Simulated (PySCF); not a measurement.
Compound: C₃H₆OSi.
Atom-mapped SMILES: `[CH3:1][C:2]1=[CH:3][O:4][SiH2:5]1` (hydrogens: H6, H7, H8 on C1; H9 on C3; H10, H11 on Si5)

The same species was optimised twice, with GFN2-xTB and with PBE0-D3(BJ)/def2-SVP (PySCF), and the same property calculations (PySCF, gas phase) were run on both structures.

```
     coordinate  GFN2-xTB  PBE0-D3(BJ)/def2-SVP  change
     C2–Si5 (Å)     1.897                 1.851  -0.046
     O4–Si5 (Å)     1.694                 1.738  +0.044
    Si5–H10 (Å)     1.452                 1.490  +0.038
    Si5–H11 (Å)     1.452                 1.490  +0.038
      C3–H9 (Å)     1.077                 1.099  +0.022
      C2=C3 (Å)     1.334                 1.353  +0.019
      C3–O4 (Å)     1.393                 1.377  -0.016
      C1–H8 (Å)     1.089                 1.102  +0.013
      C1–H7 (Å)     1.090                 1.103  +0.013
      C1–H6 (Å)     1.090                 1.102  +0.012
      C1–C2 (Å)     1.485                 1.484  -0.001
H10–Si5–H11 (°)     116.6                 109.5    -7.1
  C3–O4–Si5 (°)      92.1                  86.9    -5.2
   C2–C3–O4 (°)     107.2                 111.9    +4.7
   C2–C3–H9 (°)     135.2                 131.3    -3.9
  C2–Si5–O4 (°)      75.1                  78.1    +3.0
 C2–Si5–H11 (°)     118.0                 120.6    +2.6
  C1–C2–Si5 (°)     143.1                 145.6    +2.5
  C3–C2–Si5 (°)      85.6                  83.2    -2.4
```

Rotational constants: A = 8053, B = 3466, C = 2536 MHz (GFN2-xTB) against A = 8085, B = 3443, C = 2525 MHz (PBE0-D3(BJ)/def2-SVP). Atoms that the bonding makes alike are paired by their places after alignment.

On the GFN2-xTB structure: C1s of C1 (eV) 290.75 [delta-SCF UKS SCAN, pcX-2 on the ionised atom, pcseg-1 elsewhere, spin-free X2C]; C1s of C2 (eV) 289.62 [delta-SCF UKS SCAN, pcX-2 on the ionised atom, pcseg-1 elsewhere, spin-free X2C]; C1s of C3 (eV) 291.69 [delta-SCF UKS SCAN, pcX-2 on the ionised atom, pcseg-1 elsewhere, spin-free X2C]; O1s of O4 (eV) 537.69 [delta-SCF UKS SCAN, pcX-2 on the ionised atom, pcseg-1 elsewhere, spin-free X2C]; Si1s of Si5 (eV) 1847.29 [delta-SCF UKS SCAN, pcX-2 on the ionised atom, pcseg-1 elsewhere, spin-free X2C]; Si2p of Si5 (eV) 107.68 [delta-SCF UKS SCAN, pcX-2 on the ionised atom, pcseg-1 elsewhere, spin-free X2C].

Question: What do these properties become on the PBE0-D3(BJ)/def2-SVP structure?

Answer: 
| property | level | on GFN2-xTB | on PBE0-D3(BJ)/def2-SVP | change |
| --- | --- | --- | --- | --- |
| C1s of C1 (eV) | delta-SCF UKS SCAN, pcX-2 on the ionised atom, pcseg-1 elsewhere, spin-free X2C | 290.75 | 290.97 | +0.22 |
| C1s of C2 (eV) | delta-SCF UKS SCAN, pcX-2 on the ionised atom, pcseg-1 elsewhere, spin-free X2C | 289.62 | 289.80 | +0.18 |
| C1s of C3 (eV) | delta-SCF UKS SCAN, pcX-2 on the ionised atom, pcseg-1 elsewhere, spin-free X2C | 291.69 | 291.94 | +0.25 |
| O1s of O4 (eV) | delta-SCF UKS SCAN, pcX-2 on the ionised atom, pcseg-1 elsewhere, spin-free X2C | 537.69 | 537.97 | +0.28 |
| Si1s of Si5 (eV) | delta-SCF UKS SCAN, pcX-2 on the ionised atom, pcseg-1 elsewhere, spin-free X2C | 1847.29 | 1847.48 | +0.19 |
| Si2p of Si5 (eV) | delta-SCF UKS SCAN, pcX-2 on the ionised atom, pcseg-1 elsewhere, spin-free X2C | 107.68 | 107.81 | +0.13 |

The heavy atoms differ by 0.040 Å rms after alignment. Among all bonds C2–Si5 changes most (-0.046 Å). Changes are differences of the printed values. Neither structure is proved a minimum here.

Run times: 3 timed runs behind this (inputs of 11 atoms) took 23 to 45 s of wall time each, on one thread of Arm Neoverse V1. Of these: PBE0-D3(BJ)/def2-SVP geometry optimisation, 23 s. The hosts were shared with other jobs.
